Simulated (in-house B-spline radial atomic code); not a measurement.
Spin-orbit splittings of orbital energies (j = l + 1/2 less j = l - 1/2) and ratios of mean radii (lower j over upper j) along the 7-electron series, configuration [He] 2s2 2p3. Computed with a B-spline radial code for spherical atoms: Dirac-Hartree-Fock, average of the configuration, finite nuclei.

```
  ion    Z  splitting of 2p (eV)  radius ratio of 2p
Th83+   90               3652.32             0.83269
Pa84+   91               3854.94             0.82819
 U85+   92               4067.31             0.82359
Np86+   93               4290.33             0.81889
Pu87+   94               4524.02             0.81411
Am88+   95               4769.31             0.80922
Cm89+   96               5026.79             0.80422
Bk90+   97                5296.8             0.79911
Cf91+   98               5580.05              0.7939
Es92+   99               5877.31             0.78858
Fm93+  100               6189.19             0.78315
Md94+  101                6516.6             0.77759
No95+  102                6860.3             0.77191
```

**Question.** With what power of Z does the column «splitting of 2p (eV)» change over this range?

**Answer.** A fit of the logarithm of its size against log Z from Z = 90 to 102 has slope 5.03. An unscreened hydrogenic electron would give 4 at low Z; screening and relativity both raise the apparent power.

Run times: 13 timed runs behind this took 0.26 to 0.57 s of wall time each (median 0.37 s), on one thread (processor not recorded).
